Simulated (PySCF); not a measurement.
C₄H₁₁Ge, charge +1, singlet, at a GFN2-xTB geometry (a state made from the parent by changing its charge). Base run: PySCF with HF/3-21G.

Here is a job for PySCF.
```python
from pyscf import gto, scf

mol = gto.Mole()
mol.atom = '''
    C    -2.333410   -0.639397    1.511714
    C    -1.166214   -0.701153    0.530923
    C    -1.612457   -0.361307   -0.887050
    C    -0.078793    0.294964    0.966324
    Ge    1.289394    0.341241   -0.484421
    H    -3.096753   -1.354957    1.218446
    H    -2.779087    0.351854    1.520586
    H    -2.009480   -0.885513    2.518928
    H    -0.752249   -1.717074    0.543691
    H    -2.025386    0.645910   -0.937164
    H    -0.743143   -0.413225   -1.576979
    H    -2.360734   -1.062477   -1.248424
    H     0.388164    0.003326    1.912076
    H    -0.488416    1.306633    1.073966
    H     1.675565    1.552495   -1.345485
    H     2.076160   -0.905324   -0.909644
'''
mol.basis = '3-21g'
mol.charge = 1
mol.spin = 0
mol.verbose = 3
mol.build()

mf = scf.RHF(mol)
mf.kernel()
```

Variants of this job, named by their change:

| change | basis functions | E (Eh) | HOMO (eV) | HOMO-LUMO gap (eV) |
|---|---|---|---|---|
| base | 80 | -2222.07486 | -16.53 | 11.44 |
| basis = jorge-DZP-DKH; relativity = none | 158 | -2227.86529 | -16.62 | 11.50 |
| basis = ANO-RCC-VDZP; relativity = none | 138 | -2219.73631 | -16.64 | 11.49 |
| basis = jorge-DZP-DKH; relativity = spin-free X2C; nucleus = Gaussian (with mol.nucmod = 'G') | 158 | -2254.64671 | -16.61 | 11.55 |
| basis = x2c-SVPall; relativity = spin-free X2C | 143 | -2254.28060 | -16.70 | 11.68 |
| basis = x2c-SVPall; relativity = spin-free X2C; nucleus = Gaussian (with mol.nucmod = 'G') | 143 | -2254.27026 | -16.70 | 11.68 |
| basis = ANO-RCC-VDZP; relativity = spin-free X2C | 138 | -2254.80574 | -16.62 | 11.57 |
| basis = jorge-DZP-DKH; relativity = spin-free X2C | 158 | -2254.65859 | -16.61 | 11.55 |
| basis = x2c-SVPall; relativity = none | 143 | -2224.02899 | -16.71 | 11.61 |
| basis = ANO-RCC-VDZP; relativity = spin-free X2C; nucleus = Gaussian (with mol.nucmod = 'G') | 138 | -2254.79238 | -16.62 | 11.57 |

Absolute energies of different levels of theory aren't comparable as measures of quality.

Basis sets contracted for a relativistic Hamiltonian are a mismatch without it, so the rows without relativity aren't non-relativistic limits. No row has spin-orbit coupling; sets with core potentials leave out the core electrons.
